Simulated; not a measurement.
PBE against FCI for [BFH]+. Each level is taken at its own relaxed geometries (where no basis is named, 6-31G; correlated levels with the program's default frozen cores; DFT functionals carry a dispersion term only where D3 is named).

The structure compared is the lowest at FCI among those that both levels reach and that pass the checks made (modes over 15 cm⁻¹, clear bonding, no singlet with degenerate open orbitals and, where defined, T1 under 0.022 for singlets or 0.03 for open shells and <S²> within 0.1 of the pure value). Its geometry at FCI:

```xyz
3

B     -0.0288    -0.0010    -0.0007
F      1.2386     0.0443     0.0314
H     -1.2098    -0.0432    -0.0307
```
Charge +1, spin multiplicity 1.

| quantity | HF | PBE | MP2 | FCI |
|---|---|---|---|---|
| mean B–H bond of the singlet (Å) | 1.162 | ? | 1.174 | 1.182 |
| mean F–B bond of the singlet (Å) | 1.248 | ? | 1.265 | 1.269 |
| highest mode of the singlet (cm⁻¹) | 3025 | ? | 2931 | 2857 |
| harmonic zero-point energy of the singlet (kcal/mol) | 8.77 | ? | 8.38 | 8.17 |

**Question.** Estimate the withheld PBE values from the levels shown.

**Answer.** 
- mean B–H bond of the singlet (Å), PBE: 1.187
- mean F–B bond of the singlet (Å), PBE: 1.264
- highest mode of the singlet (cm⁻¹), PBE: 2819
- harmonic zero-point energy of the singlet (kcal/mol), PBE: 8.09

PBE − FCI: mean B–H bond of the singlet (Å) +0.005; mean F–B bond of the singlet (Å) -0.005; highest mode of the singlet (cm⁻¹) -38; harmonic zero-point energy of the singlet (kcal/mol) -0.08.

Singlets are restricted at MP2, FCI. Singlets are unrestricted at HF, PBE. FCI started from a stationary point reached with frozen-core CCSD(T)/6-31G. Only some starts were tried; other isomers or loose complexes may lie lower. Multiplicity 3 is left out (loose pieces at FCI). Modes are matched by rank, not by symmetry. 

Full CI is exact within this basis and frozen core, and small bases are far from the limit. Differences are taken before rounding.
FCI: Full CI is exact only within this basis and frozen core, and gives the lowest state of the symmetry of its starting determinant.
Bonds are judged by distance (1.2 times the sum of covalent radii, 1.32 for bridging hydrogen, 1.5 where pieces are held stiffly; atoms across a flat four-ring of two O, N, S or halogen bridges, and doubly bridged s-block atoms, are not joined).
